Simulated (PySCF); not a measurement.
Family: organo-tetrel cages (RE)4S6. Isolated molecules, 0 K electronic values unless said otherwise. Each species was relaxed from one start; no search for lower structures was made at this level. In the def2 sets, heavy atoms carry core potentials.

Computed with PBE0-D3(BJ)/def2-SVP // PBE-D3(BJ)/def2-SVP run with PySCF. 

```json
[
 {"species": "(CH3Si)4S6", "S1 oscillator strength": "0.000", "HOMO–LUMO gap (eV)": "(withheld)"},
 {"species": "(C6H5Si)4S6", "S1 oscillator strength": "0.000", "HOMO–LUMO gap (eV)": "5.87"},
 {"species": "(CH3Ge)4S6", "S1 oscillator strength": "–", "HOMO–LUMO gap (eV)": "6.09"},
 {"species": "(C6H5Sn)4S6", "S1 oscillator strength": "0.000", "HOMO–LUMO gap (eV)": "5.15"}
]
```

Task: What belongs in the gaps?

Result: 
- (CH3Si)4S6, HOMO–LUMO gap (eV): 6.28
